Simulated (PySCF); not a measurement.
Stepwise substitution at one centre (Ge F-OCH3). Isolated molecules, 0 K electronic values unless said otherwise. One relaxed conformer stands for each flexible species; it need not be the lowest. Strings in code marks are SMILES.

Method: B3LYP-D3(BJ)/def2-TZVP // B3LYP-D3(BJ)/def2-SVP (PySCF). All candidates: neutral, multiplicity 1. B3LYP has the VWN-RPA correlation part, as in Gaussian. Excitations are Tamm–Dancoff values on a coarser integration grid. The basis has no diffuse functions, so Rydberg states are missing or too high.

```json
{
 "LUMO": "-0.15 eV",
 "HOMO–LUMO gap": "7.67 eV",
 "S1 excitation (TDA)": "6.56 eV"
}
```

Task: Identify which member has these values.
(A) `[F][Ge]([F])([F])[F]`
(B) `C[O][Ge]([F])([F])[F]`
(C) `C[O][Ge]([F])([F])[O]C` (C–O–Ge–F torsion 170°, F–Ge–O–C torsion 67°)
(D) `C[O][Ge]([O]C)([O]C)[O]C`

Result: D, `C[O][Ge]([O]C)([O]C)[O]C`. The others give `[F][Ge]([F])([F])[F]`: -2.40 eV, 9.95 eV, 8.42 eV; `C[O][Ge]([F])([F])[O]C` (C–O–Ge–F torsion 170°, F–Ge–O–C torsion 67°): -1.02 eV, 7.55 eV, 6.32 eV; `C[O][Ge]([F])([F])[F]`: -1.63 eV, 7.49 eV, 6.23 eV
